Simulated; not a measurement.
Problem. Valence configurations of Pu2+ (all share [Rn]). Calculated with a radial shooting solver on a logarithmic mesh with Libxc functionals: scalar-relativistic Kohn-Sham, BLYP, spin-polarised, spherical densities, point nucleus; open shells are filled with parallel spins first (spin-orbit coupling, left out, can overturn this in heavy ions). Order these by energy: 5f4 7p2; 5f6; 5f5 7p1; 5f5 7s1; 5f5.5 7s0.5; 5f3.5 6d0.5 7p2; 5f4.5 6d1 7s0.5; 5f5 6d1; 5f3.5 7s2 7p0.5; 5f5.5 7p0.5.

Solution. From the lowest, in eV above it: 5f6 0.000; 5f5.5 7s0.5 0.966; 5f5 7s1 2.738; 5f5.5 7p0.5 3.557; 5f5 6d1 3.601; 5f4.5 6d1 7s0.5 5.876; 5f5 7p1 8.191; 5f3.5 7s2 7p0.5 17.743; 5f4 7p2 21.085; 5f3.5 6d0.5 7p2 25.823. NIST lists [Rn] 5f6 as the ground configuration; this level of theory agrees among the configurations tried. The energies are those of spherical high-spin densities, not of single terms.

Timing: 10 timed runs behind this took 0.34 to 0.37 s of wall time each (median 0.36 s), on one thread (processor not recorded).
